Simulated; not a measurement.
```xyz
15

C     0.023    1.769    0.812
C    -0.435    0.869   -0.314
N     0.012   -0.501   -0.201
C    -0.463   -1.296   -1.313
Al    1.007   -1.257    1.063
H    -0.353    2.782    0.656
H     1.113    1.819    0.868
H    -0.345    1.420    1.780
H    -0.087    1.286   -1.273
H    -1.535    0.889   -0.367
H    -0.124   -2.330   -1.224
H    -1.561   -1.305   -1.361
H    -0.100   -0.903   -2.273
H     1.294   -2.801    0.846
H     1.555   -0.441    2.303
```

The species carries charge 0 and has multiplicity 1.

(1) List the PBE0/def2-TZVPP orbital energies in eV. (Best estimate.)

Answers

(1) Computed: Occupied: -1527.14, -390.96, -278.83, -278.60, -277.90, -113.06, -73.17, -72.99, -72.98, -25.03, -21.08, -18.36, -16.70, -13.13, -13.04, -12.93, -11.60, -10.75, -10.70, -10.02, -9.81, -9.00, -8.19, -6.47. Lowest empty: -0.73, 0.84, 1.40, 1.72, 1.81, 2.61, 2.83, 3.23.
